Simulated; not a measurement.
A nudged elastic band was laid between two geometries of AlF₂H₅OSSi (11 atoms, charge 0, multiplicity 1).

All numbers below come from an electronic-structure code, RKS PBE0-D4/def2-SVP.

```json
{
 "movable images": "5",
 "climbing image": "yes",
 "spring": "5.0 eV/Å²",
 "optimiser": "quadratic models (default)",
 "start path": "through a guess of the saddle point",
 "force threshold": "0.03 eV/Å",
 "iteration limit": "60",
 "end points": "relaxed"
}
```

First end point:

```xyz
11
Properties=species:S:1:pos:R:3
Al -0.022 0.244 0.421
O -0.739 -0.140 1.910
Si -1.592 -0.869 3.108
H -2.706 -1.702 2.559
H -0.706 -1.746 3.934
H -2.182 0.176 4.005
F 1.630 0.058 0.276
F -0.905 0.090 -0.978
S 0.055 2.715 0.724
H 1.388 2.756 0.486
H 0.218 2.591 2.061
```

Last end point:

```xyz
11
Properties=species:S:1:pos:R:3
Al -0.046 0.757 0.491
O -0.134 0.251 2.339
Si -1.510 -0.679 2.883
H -1.506 -1.952 2.135
H -1.188 -0.900 4.321
H -2.748 0.123 2.757
F 1.227 -0.097 -0.168
F -1.578 0.076 0.274
S 0.174 2.939 0.534
H 1.392 2.883 -0.049
H 0.356 0.773 2.988
```

(1) Which bonds break or form, and what moves?

(2) What energy profile does the band end with?

(3) What is the geometry of the highest image?

(4) What are the harmonic wavenumbers there?

Results:

(1) Bonds broken: S9–H11. Bonds formed: O2–H11.

(2) The forces met the threshold. The highest image is number 3 of 0 to 6, 32.5 kJ/mol above the first end and 49.8 kJ/mol above the last; the last end lies 17.3 kJ/mol below the first. A vibrational analysis at the climbing image gives one clearly imaginary mode, 905i cm⁻¹: a first-order saddle point. The orbitals stay closed-shell, which can raise the energy where a bond breaks towards radicals; this wasn't checked here.

| image | path coordinate (Å) | energy (kJ/mol) | S9–H11 (Å) | O2–H11 (Å) |
| --- | --- | --- | --- | --- |
| 0 | 0.00 | 0.0 | 1.35 | 2.90 |
| 1 | 0.87 | 0.4 | 1.35 | 2.84 |
| 2 | 1.74 | 4.1 | 1.36 | 2.28 |
| 3 | 2.61 | 32.5 | 1.58 | 1.32 |
| 4 | 3.71 | -10.1 | 2.56 | 0.98 |
| 5 | 4.82 | -15.0 | 2.80 | 0.97 |
| 6 | 5.93 | -17.3 | 3.28 | 0.97 |

(3) 
```xyz
11
Properties=species:S:1:pos:R:3
Al -0.020 0.454 0.250
O -0.620 0.323 1.946
Si -1.467 -0.654 3.029
H -1.959 -1.852 2.293
H -0.561 -1.065 4.138
H -2.609 0.131 3.575
F 1.466 -0.248 0.008
F -1.215 0.238 -0.882
S 0.228 2.706 0.929
H 1.519 2.528 1.291
H -0.323 1.611 1.929
```

(4) 905i, 33, 41, 93, 119, 194, 218, 245, 371, 390, 415, 565, 577, 723, 734, 806, 939, 953, 954, 963, 1010, 1148, 1501, 2254, 2260, 2264, 2709 cm⁻¹.

The run took 4 min on 4 threads of Arm Neoverse V2, on a shared host, peak memory 0.33 GiB.
